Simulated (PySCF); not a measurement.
The aim was a calculation of CaCl2, triplet, at a GFN2-xTB geometry (such geometries of metal compounds can be far from the true shape) (a higher spin typed on purpose: for a closed-shell molecule this is an excited state) with HF/6-31G*, IEF-PCM(water) run with PySCF.

PySCF was given this input:
```python
from pyscf import gto, scf, solvent

mol = gto.Mole()
mol.atom = '''
    Ca    0.904761   -0.968837    0.556851
    Cl    0.340832    0.847612   -1.262895
    Cl   -1.405257    0.292197    0.607776
'''
mol.basis = '6-31g*'
mol.charge = 0
mol.spin = 2
mol.verbose = 3
mol.build()

mf = scf.UHF(mol)
mf = mf.PCM()
mf.with_solvent.method = 'IEF-PCM'
mf.with_solvent.eps = 1.78
mf.kernel()
```

Output, abridged:

```
WARN: PCM is an experimental feature. It is still in testing.
Features and APIs may be changed in the future.

converged SCF energy = -1595.72651206068  <S^2> = 2.0157876  2S+1 = 3.0105067
```

Find the mistake and give the fix.

The optical dielectric constant of water was typed for the static one. The run ends without an error, but with the wrong result: -1595.72651 Eh against -1595.73350 Eh for the correct input (4.38 kcal/mol). Mend: 78.3553.
```diff
 mf.with_solvent.method = 'IEF-PCM'
-mf.with_solvent.eps = 1.78
+mf.with_solvent.eps = 78.3553
 mf.kernel()
```
